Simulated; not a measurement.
Species: Rf IV. Configuration: [Rn] 5f14 7s1 (the NIST ground configuration). Method: scalar-relativistic Kohn-Sham, PBE, spin-polarised, spherical densities, finite nucleus; open shells are filled with parallel spins first (spin-orbit coupling, left out, can overturn this in heavy ions); Fermi nuclear charge, rms radius 5.95 fm (estimated from 0.836 A^(1/3) + 0.57 fm); computed with a radial shooting solver on a logarithmic mesh with Libxc functionals.

X-ray form factor f0, the Fourier transform of the density (f0(0) = 101):

| sin(theta)/lambda (1/angstrom) | f0 (electrons) |
|---|---|
| 0.05 | 100.075 |
| 0.1 | 97.495 |
| 0.15 | 93.727 |
| 0.2 | 89.277 |
| 0.25 | 84.542 |
| 0.3 | 79.796 |
| 0.4 | 70.919 |
| 0.5 | 63.342 |
| 0.6 | 57.100 |
| 0.8 | 47.669 |
| 1 | 40.893 |
| 1.25 | 34.589 |
| 1.5 | 29.593 |
| 2 | 21.761 |

The calculation behind this needed 0.36 s (wall time) on one thread of Intel Xeon Platinum 8559C. The host was shared with other jobs, which can slow a run.
